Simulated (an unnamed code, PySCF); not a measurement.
This unnamed-code input computes a BLYP/def2-TZVPD energy:

Unnamed-code input:
```yaml
crystal:
  periodic: [false, false, false]
  atoms:
    - {symbol: N, position_ang: [-0.00000000, -0.00000000, -0.61062679]}
    - {symbol: O, position_ang: [0.00000000, 0.00000000, 0.53429844]}
basis:
  gaussian:
    orbitals: def2-TZVPD
hamiltonian:
  xc: {name: BLYP}
magnetization: {spin_polarized: true, initial_magnetization: 1}
output: {forces: true}
```

Task: Write the same calculation for PySCF and say what it gives.

Result: 
```python
from pyscf import gto, scf, dft

mol = gto.M(
    atom='''
    N    -0.00000000   -0.00000000   -0.61062679
    O     0.00000000    0.00000000    0.53429844
    ''',
    basis='def2-tzvpd',
    charge=0,
    spin=1,
    symmetry='C2v',
    verbose=4,
)

mf = dft.UKS(mol, xc='blyp').density_fit(auxbasis='def2-universal-jkfit')
mf.grids.level = 3
mf.conv_tol = 1e-9
mf.max_cycle = 100
mf.max_memory = 1500
mf.kernel()
if not mf.converged:
    mf = mf.newton()
    mf.kernel(mf.make_rdm1())
mf.analyze()
```
It gives -129.94022 Eh, and the unnamed code -129.94019 Eh, a difference of 0.03 mEh, from the treatment of integrals and grids.
